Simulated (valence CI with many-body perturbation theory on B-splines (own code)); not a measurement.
Results of a calculation; reference values are marked as such.
Ladder of approximations for Mt⁶⁰⁺

Level of theory: valence CI with perturbative core correlation (CI+MBPT): three valence electrons over a frozen Dirac-Fock core [Kr] 4d10, a basis of 8 s, 8 p, 9 d, 9 f, 6 g, 3 h, 2 i functions for each j, with the one-electron correlation potential Σ1, the two-electron term Σ2, the three-electron term Σ3, Breit, model QED; selected CI, second order for the rest (own B-spline code, finite nucleus).

The last digits are not significant, and no measured levels were compared; by estimate large intervals hold to a few tenths of a per cent, small ones and those within an open d or f shell to about a per cent. Core correlation moves these levels by up to 11000 cm⁻¹, and in measured spectra 5 to 20 % of such shifts remained as error; rates that hang on mixing are uncertain with them. Only levels of the ground parity were solved; by the run's estimate the other parity begins above the list, which can be wrong where configurations are misplaced. The start configuration was taken from a lighter ion of the sequence.

Each rung adds one term. CI alone is the Dirac-Coulomb CI over the frozen core; QED comes last and gives the full result, which names the levels. Energies are above (4f5/2^3) J=9/2 on the same rung, in eV.

Levels are named by their leading jj configuration (3d3/2^4 stands for four electrons in 3d with j = 3/2), which in mixed levels can hold well under half, so a name can repeat and another be missing. Letters in brackets count levels of one name in rising energy.

```csv
Level,CI alone
(4f5/2^3) J=3/2,9.702
(4f5/2^3) J=5/2,16.174
(4f5/2^2 4f7/2) J=11/2 [a],36.705
(4f5/2^2 4f7/2) J=9/2 [a],41.623
(4f5/2^2 4f7/2) J=13/2,46.023
(4f5/2^2 4f7/2) J=5/2 [a],45.347
(4f5/2^2 4f7/2) J=3/2 [a],45.509
(4f5/2^2 4f7/2) J=7/2 [a],45.971
(4f5/2^2 4f7/2) J=15/2,50.972
(4f5/2^2 4f7/2) J=7/2 [b],50.605
(4f5/2^2 4f7/2) J=5/2 [b],53.140
(4f5/2^2 4f7/2) J=1/2,53.280
(4f5/2^2 4f7/2) J=3/2 [b],53.344
(4f5/2^2 4f7/2) J=11/2 [b],54.354
(4f5/2^2 4f7/2) J=9/2 [b],58.469
(4f5/2^2 4f7/2) J=7/2 [c],73.455
```

Question: What do these energies become with core correlation, Breit and QED?

Answer: (4f5/2^3) J=3/2 9.734 (+0.0318); (4f5/2^3) J=5/2 16.152 (-0.0221); (4f5/2^2 4f7/2) J=11/2 [a] 36.258 (-0.4474); (4f5/2^2 4f7/2) J=9/2 [a] 41.111 (-0.5121); (4f5/2^2 4f7/2) J=13/2 44.829 (-1.1940); (4f5/2^2 4f7/2) J=5/2 [a] 45.012 (-0.3349); (4f5/2^2 4f7/2) J=3/2 [a] 45.394 (-0.1151); (4f5/2^2 4f7/2) J=7/2 [a] 45.432 (-0.5390); (4f5/2^2 4f7/2) J=15/2 49.195 (-1.7768); (4f5/2^2 4f7/2) J=7/2 [b] 50.119 (-0.4865); (4f5/2^2 4f7/2) J=5/2 [b] 52.644 (-0.4962); (4f5/2^2 4f7/2) J=1/2 52.700 (-0.5805); (4f5/2^2 4f7/2) J=3/2 [b] 52.805 (-0.5393); (4f5/2^2 4f7/2) J=11/2 [b] 53.058 (-1.2965); (4f5/2^2 4f7/2) J=9/2 [b] 57.101 (-1.3683); (4f5/2^2 4f7/2) J=7/2 [c] 72.248 (-1.2074).

Question: How does the ionisation energy move along the ladder, and which term matters most?

Answer: CI alone 3788.3, + Σ1 3792.5, + Σ2 3800.4, + Σ3 3800.4, + Breit 3798.4, + QED 3798.8 eV. The largest step is Σ2, 7.9 eV.

Timing: the calculation behind this took 3.3 min (wall time) on one thread of Intel Xeon Platinum 8259CL (Skylake/Cascade Lake). The host was shared, so the time is rough.
